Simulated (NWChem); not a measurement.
|  | SMILES | formula | geometry optimised at |
|---|---|---|---|
| A | [Br][AlH2] | AlH2Br | B3LYP/6-31G* (spherical d) |
| B | [Cl][AlH][Br] | AlHBrCl | B3LYP/6-31G* (spherical d) |
| C | [AlH]([Br])[F] | AlHBrF | B3LYP/6-31G* (spherical d) |
| D | [Br][AlH][Br] | AlHBr2 | B3LYP/6-31G* (spherical d) |

Rank by static isotropic polarisability, lowest first, as NWChem gives it at PBE0/def2-SVPD.

C (46.4 bohr³), A (50.8 bohr³), B (61.1 bohr³), D (69.7 bohr³)
